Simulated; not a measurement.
Input:
A basis named .json is the Basis Set Exchange file of that set.

Input:
```yaml
crystal:
  periodic: [false, false, false]
  atoms:
    - {symbol: Te, position_ang: [-0.02127922, 0.09549355, -1.39893027]}
    - {symbol: Te, position_ang: [0.01114215, -0.06379250, 1.36869607]}
    - {symbol: H, position_ang: [0.52712718, -1.64845433, 1.57217851]}
basis:
  gaussian:
    orbitals: def2-QZVPP.json
    fitting: {mean_field: def2-universal-jkfit, correlation: def2-QZVPP-RIFIT.json}
total_charge: -1
magnetization: {spin_polarized: false}
correlation: {method: mp2, electrons: outside_noble_gas}
```

### Question
Predict the final energy.

### Answer
-534.96898 Eh (RI-MP2/def2-QZVPP). The basis has 194 functions.
